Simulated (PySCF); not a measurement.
Isomers of [C5H6F2NO]+ (charge +1), one GFN2-xTB conformer each. Single-point energies are computed at PBE0/pcSseg-1 (PySCF, gas phase, no added dispersion term), electronic only.

| SMILES | GFN2-xTB relative energy (kJ/mol) |
| --- | --- |
| C[n+]1coc(C(F)F)c1 | 13.8 |
| FC(F)C[n+]1ccoc1 | 0.0 |

Conformers: `[CH3:1][n+:2]1[cH:3][o:4][c:5]([CH:6]([F:7])[F:8])[cH:9]1` (charge +1) with O4–C5–C6–F7 -127°; `[F:1][CH:2]([F:3])[CH2:4][n+:5]1[cH:6][cH:7][o:8][cH:9]1` (charge +1) with F1–C2–C4–N5 -58°, C2–C4–N5–C6 88°.

**Question.** What does PBE0/pcSseg-1 give for the same structures?

**Answer.** 
| SMILES | PBE0/pcSseg-1 E (Eh) | PBE0/pcSseg-1 (kJ/mol) | GFN2-xTB (kJ/mol) | point group |
| --- | --- | --- | --- | --- |
| FC(F)C[n+]1ccoc1 | -522.92108 | 0.0 | 0.0 | C1 |
| C[n+]1coc(C(F)F)c1 | -522.91405 | 18.4 | 13.8 | near Cs |

Both levels put the same isomer lowest. Neighbours under 21 kJ/mol apart (FC(F)C[n+]1ccoc1 and C[n+]1coc(C(F)F)c1) can change places with a better method, another conformer or zero-point energy.

**Question.** Which frontier levels and rotational constants go with these structures?

**Answer.** 
```json
{"SMILES": "FC(F)C[n+]1ccoc1", "HOMO (eV, PBE0/pcSseg-1)": "-13.23", "LUMO (eV)": "-6.38", "A, B, C (MHz)": "3328, 1219, 1105"}
{"SMILES": "C[n+]1coc(C(F)F)c1", "HOMO (eV, PBE0/pcSseg-1)": "-13.39", "LUMO (eV)": "-6.56", "A, B, C (MHz)": "3825, 963.4, 893.9"}
```

**Question.** As an exercise, what shares would exp(−E/RT) give at 500 K from these electronic energies alone (no entropy, no degeneracies)?

**Answer.** RT = 4.157 kJ/mol: FC(F)C[n+]1ccoc1 98.8 %, C[n+]1coc(C(F)F)c1 1.2 %.

Time and hardware: of two timed runs behind this (PBE0/pcSseg-1 NMR shielding; inputs of 15 atoms), the shorter needed 28 s of wall time and the longer 30 s, on one thread of Arm Neoverse V2 (where recorded). Some hosts were shared with other jobs, which can slow a run.
